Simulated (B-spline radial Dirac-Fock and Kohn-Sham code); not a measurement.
**How the levels of americium move as electrons are removed**

Calculated with a B-spline atomic structure program, using Dirac-Fock (average of configuration) total-energy differences with a finite nucleus, the Breit interaction including its frequency dependence, and self-energy and vacuum-polarisation corrections. Each ion is free and in its tabulated ground configuration. Electron correlation is not included.

Reference: Am⁶⁺, [Rn] 5f3, with K 125060.9 eV, M3 4803.2 eV, N1 1721.7 eV, N4 981.6 eV, N5 931.0 eV. Shifts from it, in eV (a dash: the subshell is empty, belongs to an open shell averaged over j, or its hole state is left out as unreliable):

| ion | configuration | K | M3 | N1 | N4 | N5 |
| --- | --- | --- | --- | --- | --- | --- |
| Am⁷⁺ | [Xe] 4f14 5d10 5f3 6s2 6p5 | +18.0 | +17.4 | +17.3 | +17.3 | +17.2 |
| Am⁸⁺ | [Xe] 4f14 5d10 5f3 6s2 6p4 | +36.7 | +35.4 | +35.1 | +35.1 | +35.1 |
| Am⁹⁺ | [Xe] 4f14 5d10 5f3 6s2 6p3 | +56.1 | +54.0 | +53.5 | +53.5 | +53.5 |
| Am¹⁰⁺ | [Xe] 4f14 5d10 5f3 6s2 6p2 | +76.1 | +73.2 | +72.5 | +72.5 | +72.4 |
| Am¹¹⁺ | [Xe] 4f14 5d10 5f2 6s2 6p2 | +101.2 | +99.1 | +98.0 | +97.8 | +97.7 |
| Am¹²⁺ | [Xe] 4f14 5d10 5f1 6s2 6p2 | +127.3 | +126.2 | +124.5 | +124.2 | +124.1 |
